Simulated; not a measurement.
Consider the substitution at a C–Si bond: `C[SiH2]OC(C)=O` + `[OH][Ti]([OH])([F])[F]` → `C[O][Ti]([OH])([F])[F]` + `CC(=O)O[SiH3]`.

Calculated with an electronic-structure code (gas phase, PBE0-D4/def2-TZVP geometries, no zero-point term in ΔE). CCSD(T)/CBS is the MP2 limit (def2-TZVPP, def2-QZVPP) plus CCSD(T) − MP2 in def2-TZVPP, frozen cores. For Ti outer-core shells are correlated without core-valence functions, which leaves a few kJ/mol of doubt a bond. Scalar relativity is left out up to krypton. Each species was taken in one conformer, which may not be the lowest.

| species | HF/CBS(def2) energy (Eh) |
| --- | --- |
| `C[SiH2]OC(C)=O` | -557.14748 |
| `[OH][Ti]([OH])([F])[F]` | -1198.62099 |
| `C[O][Ti]([OH])([F])[F]` | -1237.66070 |
| `CC(=O)O[SiH3]` | -518.07941 |

(1) Work out ΔE.

Largest T1 diagnostic among the species: 0.023, so the coupled-cluster value is less sure than usual.

Answers

(1) ΔE = (-1237.66070) + (-518.07941) − (-557.14748) − (-1198.62099) = 0.02836 Eh = +17.8 kcal/mol. CCSD(T)/CBS gives +20.7 kcal/mol.

In def2-TZVPP, CCSD(T) changes the Hartree–Fock value by +1.9 kcal/mol (the triples alone add −0.4 kcal/mol) and MP2 changes it by +3.1 kcal/mol. From PBE to PBE0 (25 % exact exchange), in def2-TZVPP and without D4, ΔE moves by +0.8 kcal/mol.

Wall-clock times of runs on species here: PBE0-D4/def2-TZVP vibrational analysis (2 runs), 31 s to 2.3 min each. They ran on 2 to 4 threads of AMD EPYC 7R13 (where recorded), plus one NVIDIA H100 GPU for one of the runs. Some shared hosts and GPUs; development build.
